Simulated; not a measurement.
`C[O][Ga]([F])[Cl]` + `[GaH3]` → `C[O][Ga]([F])[GaH2]` + HCl at 700 K and 1 bar (formal exchange of groups at a Ga–Cl bond).

Isolated molecules relaxed with PBE0-D4/def2-TZVP; ΔE leaves out vibrations. CBS: MP2 limit from def2 TZ/QZ plus the TZ coupled-cluster correction, frozen cores. This one scheme is used for every species. For Ga outer-core shells are correlated without core-valence functions, which leaves a few kJ/mol of doubt a bond. Scalar relativity is left out up to krypton. One conformer a species, not always the lowest.

```json
{"species": "`C[O][Ga]([F])[Cl]`", "CCSD(T)/CBS energy (Eh)": "-2598.65197", "H − E (kJ/mol)": "188.1", "S (J/(mol·K))": "468.3"}
{"species": "`[GaH3]`", "CCSD(T)/CBS energy (Eh)": "-1925.70545", "H − E (kJ/mol)": "80.8", "S (J/(mol·K))": "262.3"}
{"species": "`C[O][Ga]([F])[GaH2]`", "CCSD(T)/CBS energy (Eh)": "-4063.95844", "H − E (kJ/mol)": "236.5", "S (J/(mol·K))": "536.6"}
{"species": "HCl", "CCSD(T)/CBS energy (Eh)": "-460.38127", "H − E (kJ/mol)": "38.4", "S (J/(mol·K))": "211.8"}
```

H − E and S are ideal-gas, rigid-rotor, harmonic terms from PBE0-D4/def2-TZVP, for one conformer and one mirror image of each species. 1 Eh = 2625.50 kJ/mol, R = 8.31446 J/(mol·K).

By hand: ΔE, ΔH, ΔS and ΔG.

ΔE = (-4063.95844) + (-460.38127) − (-2598.65197) − (-1925.70545) = 0.01771 Eh = 46.5 kJ/mol. Δ(H − E) = 236.5 + 38.4 − 188.1 − 80.8 = 6.0, so ΔH = 52.5 kJ/mol. ΔS = 536.6 + 211.8 − 468.3 − 262.3 = 17.8 J/(mol·K). ΔG = 52.5 − 700 × (17.8)/1000 = 40.0 kJ/mol.

By hand: the equilibrium constant, and the temperature at which ΔG would vanish if ΔH and ΔS stayed fixed.

log₁₀ K = −ΔG/(RT ln 10) = -3.0. ΔG = 0 at ΔH/ΔS = 2949 K, far beyond where these terms or the molecules hold.

ΔH outweighs TΔS. A doubt of 5 kJ/mol in ΔE shifts log₁₀ K by 0.4 here. Other conformers and mirror images would add mixing entropy, several J/(mol·K) or more a flexible species. Modes under 60 cm⁻¹, often nearly free rotors, make the harmonic entropy too high. These are equilibria of isolated gas molecules and say nothing of rates. Largest T1 diagnostic: 0.015 (customary marks: 0.02 for closed shells, 0.045 for open ones).

Wall times of runs on species here (2 to 10 atoms): PBE0-D4/def2-TZVP relaxation (4 runs), 0.65 to 49 s each on 2 to 4 threads, plus one NVIDIA H100 GPU for one of the runs; PBE0-D4/def2-TZVP vibrational analysis (4 runs), 1.5 s to 2.6 min each on 2 to 4 threads, plus one NVIDIA H100 GPU for one of the runs. They ran on AMD EPYC 7R13 or Arm Neoverse V1 (where recorded). Some hosts and some GPUs were shared, so the times are rough. The program was a development build.
